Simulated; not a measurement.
# Nudged elastic band run: F2H10N3SiTa

Input:

```yaml
crystal:
  periodic: [false, false, false]
  atoms:
    - { symbol: Ta, position_ang: [0.392736, 0.492712, -0.170187] }
    - { symbol: "N", position_ang: [2.368368, 0.530771, -0.317283] }
    - { symbol: H, position_ang: [3.012189, 0.592975, 0.478612] }
    - { symbol: H, position_ang: [2.896891, 0.471378, -1.193875] }
    - { symbol: "N", position_ang: [-0.261767, 0.569861, 1.727886] }
    - { symbol: H, position_ang: [-0.568458, -0.258323, 2.249872] }
    - { symbol: H, position_ang: [-0.619354, 1.423264, 2.170451] }
    - { symbol: "N", position_ang: [-0.538694, 0.356188, -1.946199] }
    - { symbol: H, position_ang: [-0.924852, -0.520359, -2.313354] }
    - { symbol: H, position_ang: [-0.96474, 1.158854, -2.422278] }
    - { symbol: F, position_ang: [0.002472, 2.366178, -0.250414] }
    - { symbol: F, position_ang: [0.11063, -1.407581, -0.036049] }
    - { symbol: Si, position_ang: [1.601137, -3.455512, 1.843516] }
    - { symbol: H, position_ang: [1.014354, -4.202248, 0.682704] }
    - { symbol: H, position_ang: [2.32308, -4.428891, 2.737949] }
    - { symbol: H, position_ang: [0.515989, -2.795454, 2.646902] }
    - { symbol: H, position_ang: [2.583818, -2.424512, 1.36705] }
basis:
  gaussian: { orbitals: def2-SVP }
hamiltonian:
  xc: pbe
neb:
  order_check: false
  images: 5
  f_tol: 0.05
  max_iterations: 60
  final_atoms:
    - { symbol: Ta, position_ang: [-0.05605228, 0.01862083, 0.17575894] }
    - { symbol: "N", position_ang: [2.30382924, 0.18236199, 0.10520392] }
    - { symbol: H, position_ang: [2.62312245, 0.84940797, 0.82050822] }
    - { symbol: H, position_ang: [2.61691818, 0.54564444, -0.80641128] }
    - { symbol: "N", position_ang: [-0.02767654, 0.26670285, 2.17630947] }
    - { symbol: H, position_ang: [0.07909019, -0.40430699, 2.94245178] }
    - { symbol: H, position_ang: [-0.11158791, 1.22118236, 2.55920726] }
    - { symbol: "N", position_ang: [0.37846814, -0.91163965, -1.58574098] }
    - { symbol: H, position_ang: [-0.43222775, -1.30085839, -2.08945] }
    - { symbol: H, position_ang: [1.1952106, -1.45643512, -1.88532427] }
    - { symbol: F, position_ang: [0.31999371, 1.91855171, 0.07254778] }
    - { symbol: F, position_ang: [-1.90127237, -0.2063213, -0.19753737] }
    - { symbol: Si, position_ang: [0.632111, -2.45639919, 1.04981695] }
    - { symbol: H, position_ang: [-0.16687073, -3.59836016, 0.45134376] }
    - { symbol: H, position_ang: [2.07155732, -2.7788662, 0.63926681] }
    - { symbol: H, position_ang: [0.63467986, -2.70629467, 2.55110063] }
    - { symbol: H, position_ang: [2.78450588, -0.71368947, 0.27625138] }
  initial_path:
    images:
      - { positions_ang: [[0.392736, 0.492712, -0.170187], [2.368368, 0.530771, -0.317283], [3.012189, 0.592975, 0.478612], [2.896891, 0.471378, -1.193875], [-0.261767, 0.569861, 1.727886], [-0.568458, -0.258323, 2.249872], [-0.619354, 1.423264, 2.170451], [-0.538694, 0.356188, -1.946199], [-0.924852, -0.520359, -2.313354], [-0.96474, 1.158854, -2.422278], [0.002472, 2.366178, -0.250414], [0.11063, -1.407581, -0.036049], [1.601137, -3.455512, 1.843516], [1.014354, -4.202248, 0.682704], [2.32308, -4.428891, 2.737949], [0.515989, -2.795454, 2.646902], [2.583818, -2.424512, 1.36705]] }
      - { positions_ang: [[0.25576236, 0.32487253, -0.10809263], [2.4092759, 0.36344096, -0.22129935], [3.02239631, 0.2363511, 0.55949265], [2.93094966, 0.49797754, -1.06228427], [-0.16750592, 0.37412947, 1.87716749], [-0.44597024, -0.47461356, 2.40230154], [-0.32548106, 1.23861744, 2.34834097], [-0.37825802, 0.23603227, -2.01197876], [-0.83912535, -0.57915113, -2.43045037], [-0.46527256, 1.00302939, -2.50893668], [-0.33474265, 2.12583809, -0.15391294], [-0.24512721, -1.50412423, -0.01468806], [1.38265352, -3.06962631, 1.70812151], [0.72264778, -3.95610717, 0.81806473], [2.32823466, -3.80086197, 2.18398154], [0.62803029, -2.54831757, 2.72253823], [2.46533154, -1.99818584, 1.1469374]] }
      - { positions_ang: [[0.11878872, 0.15703307, -0.04599827], [2.4501838, 0.19611093, -0.12531569], [3.03260361, -0.1202728, 0.6403733], [2.96500833, 0.52457707, -0.93069354], [-0.07324484, 0.17839793, 2.02644899], [-0.32348248, -0.69090413, 2.55473107], [-0.03160812, 1.05397088, 2.52623095], [-0.21782205, 0.11587653, -2.07775852], [-0.75339871, -0.63794327, -2.54754674], [0.03419487, 0.84720478, -2.59559536], [-0.67195731, 1.88549817, -0.05741188], [-0.60088443, -1.60066746, 0.00667287], [1.16417005, -2.68374062, 1.57272703], [0.43094156, -3.70996634, 0.95342546], [2.33338931, -3.17283294, 1.63001408], [0.74007159, -2.30118113, 2.79817446], [2.34684508, -1.57185967, 0.9268248]] }
      - { positions_ang: [[-0.01818491, -0.0108064, 0.0160961], [2.4910917, 0.02878089, -0.02933204], [3.04281092, -0.4768967, 0.72125395], [2.99906699, 0.55117661, -0.79910282], [0.02101625, -0.0173336, 2.17573048], [-0.20099472, -0.90719469, 2.70716061], [0.26226482, 0.86932432, 2.70412092], [-0.05738607, -0.0042792, -2.14353829], [-0.66767206, -0.6967354, -2.6646431], [0.53366231, 0.69138016, -2.68225404], [-1.00917196, 1.64515826, 0.03908918], [-0.95664164, -1.69721069, 0.02803381], [0.94568657, -2.29785493, 1.43733254], [0.13923535, -3.46382551, 1.08878618], [2.33854397, -2.54480391, 1.07604662], [0.85211288, -2.0540447, 2.87381069], [2.22835863, -1.14553351, 0.70671221]] }
      - { positions_ang: [[-0.03080737, -0.00099732, 0.06931704], [2.42867088, 0.07997459, 0.01551328], [2.90291476, -0.03479514, 0.75433871], [2.87168405, 0.54933255, -0.80153897], [0.00478532, 0.07734521, 2.17592348], [-0.10763309, -0.73956545, 2.785591], [0.13764725, 0.98661033, 2.65581637], [0.08789866, -0.30673268, -1.95760585], [-0.58919062, -0.89810973, -2.47291207], [0.7541784, -0.02455827, -2.41661079], [-0.56611674, 1.73628941, 0.05024205], [-1.27151855, -1.20024756, -0.04715658], [0.84116138, -2.35070302, 1.30816068], [0.03719999, -3.50867039, 0.87630538], [2.24954842, -2.62282467, 0.93045335], [0.77963521, -2.27146135, 2.76624067], [2.41374105, -1.0015855, 0.56322526]] }
      - { positions_ang: [[-0.04342982, 0.00881175, 0.12253799], [2.36625006, 0.13116829, 0.0603586], [2.7630186, 0.40730641, 0.78742346], [2.74430111, 0.5474885, -0.80397512], [-0.01144561, 0.17202403, 2.17611648], [-0.01427145, -0.57193622, 2.86402139], [0.01302967, 1.10389635, 2.60751181], [0.2331834, -0.60918616, -1.77167341], [-0.51070919, -1.09948406, -2.28118104], [0.9746945, -0.74049669, -2.15096753], [-0.12306151, 1.82742056, 0.06139491], [-1.58639546, -0.70328443, -0.12234698], [0.73663619, -2.4035511, 1.17898882], [-0.06483537, -3.55351527, 0.66382457], [2.16055287, -2.70084544, 0.78486008], [0.70715753, -2.48887801, 2.65867065], [2.59912347, -0.85763748, 0.41973832]] }
      - { positions_ang: [[-0.05605228, 0.01862083, 0.17575894], [2.30382924, 0.18236199, 0.10520392], [2.62312245, 0.84940797, 0.82050822], [2.61691818, 0.54564444, -0.80641128], [-0.02767654, 0.26670285, 2.17630947], [0.07909019, -0.40430699, 2.94245178], [-0.11158791, 1.22118236, 2.55920726], [0.37846814, -0.91163965, -1.58574098], [-0.43222775, -1.30085839, -2.08945], [1.1952106, -1.45643512, -1.88532427], [0.31999371, 1.91855171, 0.07254778], [-1.90127237, -0.2063213, -0.19753737], [0.632111, -2.45639919, 1.04981695], [-0.16687073, -3.59836016, 0.45134376], [2.07155732, -2.7788662, 0.63926681], [0.63467986, -2.70629467, 2.55110063], [2.78450588, -0.71368947, 0.27625138]] }
```

Launched with:

```bash
$ dft run input.yaml --threads 4 --pin off --max-ram 5120MiB --backend cpu --events-out ev --progress --plain --runs-dir out
```

Output, in part (warnings, iteration lines, the closing report on the highest movable image, with atoms numbered from 0):

```
NEB end point (image 0): max|allowed force component| = 9.841e-3 eV/Å (the criterion of neb.relax_end_points is 1.000e-2)
NEB end point (image 6): max|allowed force component| = 3.041e-2 eV/Å (the criterion of neb.relax_end_points is 1.000e-2)
NEB iter   1: max|band force component| = 1.222e1 eV/Å  barrier→ = 7.5310 eV  barrier← = 7.2420 eV  Δτ_max = 0.2000 Å  (261 SCF iters)
NEB iter   2: max|band force component| = 2.987e0 eV/Å  barrier→ = 4.6812 eV  barrier← = 4.3922 eV  Δτ_max = 0.2000 Å  (191 SCF iters)
NEB iter   3: max|band force component| = 1.996e0 eV/Å  barrier→ = 3.1824 eV  barrier← = 2.8934 eV  Δτ_max = 0.2000 Å  (187 SCF iters)
NEB iter   4: max|band force component| = 1.665e0 eV/Å  barrier→ = 2.2470 eV  barrier← = 1.9580 eV  Δτ_max = 0.2000 Å  (182 SCF iters)
NEB iter   5: max|band force component| = 1.011e0 eV/Å  barrier→ = 1.8807 eV  barrier← = 1.5917 eV  Δτ_max = 0.1985 Å  (177 SCF iters)
NEB iter   6: max|band force component| = 8.724e-1 eV/Å  barrier→ = 1.6708 eV  barrier← = 1.3818 eV  Δτ_max = 0.1973 Å  (173 SCF iters)
NEB iter   7: max|band force component| = 1.026e0 eV/Å  barrier→ = 1.4600 eV  barrier← = 1.1710 eV  Δτ_max = 0.1004 Å  (167 SCF iters)
NEB iter   8: max|band force component| = 7.793e-1 eV/Å  barrier→ = 1.1958 eV  barrier← = 0.9068 eV  Δτ_max = 0.1998 Å  (169 SCF iters)
NEB iter   9: max|band force component| = 7.650e-1 eV/Å  barrier→ = 0.8741 eV  barrier← = 0.5851 eV  Δτ_max = 0.1992 Å  (171 SCF iters)
NEB iter  10: max|band force component| = 4.711e-1 eV/Å  barrier→ = 0.8843 eV  barrier← = 0.5953 eV  CI = image 4  Δτ_max = 0.2000 Å  (173 SCF iters)
NEB iter  11: max|band force component| = 6.587e-1 eV/Å  barrier→ = 1.0665 eV  barrier← = 0.7775 eV  CI = image 4  Δτ_max = 0.2000 Å  (172 SCF iters)
NEB iter  12: max|band force component| = 9.721e-1 eV/Å  barrier→ = 1.1518 eV  barrier← = 0.8628 eV  CI = image 4  Δτ_max = 0.2000 Å  (168 SCF iters)
NEB iter  13: max|band force component| = 1.022e0 eV/Å  barrier→ = 1.3489 eV  barrier← = 1.0599 eV  CI = image 4  Δτ_max = 0.2000 Å  (164 SCF iters)
NEB iter  14: max|band force component| = 7.919e-1 eV/Å  barrier→ = 1.4416 eV  barrier← = 1.1526 eV  CI = image 4  Δτ_max = 0.2000 Å  (171 SCF iters)
NEB iter  15: max|band force component| = 7.199e-1 eV/Å  barrier→ = 1.4502 eV  barrier← = 1.1612 eV  CI = image 4  Δτ_max = 0.1998 Å  (173 SCF iters)
NEB iter  16: max|band force component| = 6.147e-1 eV/Å  barrier→ = 1.4486 eV  barrier← = 1.1596 eV  CI = image 4  Δτ_max = 0.2000 Å  (170 SCF iters)
NEB iter  17: max|band force component| = 4.695e-1 eV/Å  barrier→ = 1.4523 eV  barrier← = 1.1633 eV  CI = image 4  Δτ_max = 0.1998 Å  (167 SCF iters)
NEB iter  18: max|band force component| = 2.814e-1 eV/Å  barrier→ = 1.4349 eV  barrier← = 1.1459 eV  CI = image 4  Δτ_max = 0.1840 Å  (165 SCF iters)
NEB iter  19: max|band force component| = 1.648e-1 eV/Å  barrier→ = 1.4230 eV  barrier← = 1.1340 eV  CI = image 4  Δτ_max = 0.1644 Å  (160 SCF iters)
NEB iter  20: max|band force component| = 4.674e-1 eV/Å  barrier→ = 1.4183 eV  barrier← = 1.1293 eV  CI = image 4  Δτ_max = 0.0586 Å  (163 SCF iters)
NEB iter  21: max|band force component| = 1.810e-1 eV/Å  barrier→ = 1.4172 eV  barrier← = 1.1283 eV  CI = image 4  Δτ_max = 0.0294 Å  (161 SCF iters)
NEB iter  22: max|band force component| = 6.443e-2 eV/Å  barrier→ = 1.4168 eV  barrier← = 1.1278 eV  CI = image 4  Δτ_max = 0.0565 Å  (164 SCF iters)
NEB iter  23: max|band force component| = 4.337e-2 eV/Å  barrier→ = 1.4169 eV  barrier← = 1.1279 eV  CI = image 4  Δτ_max = 0.0000 Å  (336 SCF iters)
Total energy: -19476.75297794 eV, -715.7574701219 hartree
Atom 0 at    -0.001015     0.084957     0.218727 Å, force     0.017373     0.019798     0.023313 eV/Å
Atom 1 at     2.115370     0.293881     0.021216 Å, force    -0.009493     0.021166     0.005817 eV/Å
Atom 2 at     2.710777     0.665817     0.768701 Å, force    -0.001071     0.001769    -0.000095 eV/Å
Atom 3 at     2.672391     0.125898    -0.824391 Å, force    -0.001815    -0.002610    -0.008882 eV/Å
Atom 4 at     0.356949     0.379575     2.190875 Å, force    -0.008481     0.009062    -0.006652 eV/Å
Atom 5 at     0.892515    -0.136482     2.896531 Å, force    -0.003190     0.009594    -0.004450 eV/Å
Atom 6 at     0.036547     1.267312     2.604801 Å, force     0.002260    -0.011157     0.000016 eV/Å
Atom 7 at     0.292736    -0.503109    -1.698322 Å, force    -0.000887     0.003112     0.024303 eV/Å
Atom 8 at    -0.435895    -1.090565    -2.126214 Å, force     0.003383    -0.005472    -0.011936 eV/Å
Atom 9 at     1.117391    -0.522566    -2.306772 Å, force    -0.002613    -0.005837    -0.005734 eV/Å
Atom 10 at    -0.877690     1.778283     0.184363 Å, force    -0.000559    -0.001839    -0.005613 eV/Å
Atom 11 at    -1.592705    -0.977705     0.145806 Å, force     0.005457    -0.001198     0.003285 eV/Å
Atom 12 at     0.959395    -2.574270     1.033370 Å, force     0.001481    -0.034703    -0.036193 eV/Å
Atom 13 at     0.566315    -3.533992    -0.059320 Å, force    -0.004021    -0.012363     0.011017 eV/Å
Atom 14 at     2.336467    -3.015634     1.497908 Å, force    -0.009398     0.009274    -0.006152 eV/Å
Atom 15 at     0.055637    -2.793326     2.220003 Å, force     0.001108     0.013698    -0.001614 eV/Å
Atom 16 at     1.738614    -0.978774     0.488021 Å, force     0.010466    -0.012294     0.019570 eV/Å
Dipole moment:     0.885101     0.214339    -0.090548 e Å
```

The forces met the threshold. A vibrational analysis at the climbing image gives 2 clearly imaginary modes (1067i, 45i cm⁻¹): a point of higher order. A lower path may pass nearby, or the ends, which weren't checked, may share the extra mode. The orbitals stay closed-shell, which can raise the energy where a bond breaks towards radicals; this wasn't checked here.

Final band (atoms are numbered from 1 in the order of the input):

| image | path coordinate (Å) | energy (eV) | Si13–H17 (Å) | Ta1–Si13 (Å) | N2–H17 (Å) |
| --- | --- | --- | --- | --- | --- |
| 0 | 0.00 | 0.00 | 1.50 | 4.59 | 3.41 |
| 1 | 1.90 | 0.03 | 1.50 | 4.54 | 3.23 |
| 2 | 3.79 | 0.32 | 1.50 | 4.22 | 2.96 |
| 3 | 5.69 | 0.47 | 1.51 | 3.85 | 2.68 |
| 4 | 7.58 | 1.42 | 1.86 | 2.94 | 1.41 |
| 5 | 9.20 | 0.40 | 2.68 | 2.74 | 1.03 |
| 6 | 10.82 | 0.29 | 2.88 | 2.71 | 1.03 |

The run took 6 min on 4 threads of Arm Neoverse V2, on a shared host, peak memory 0.27 GiB.
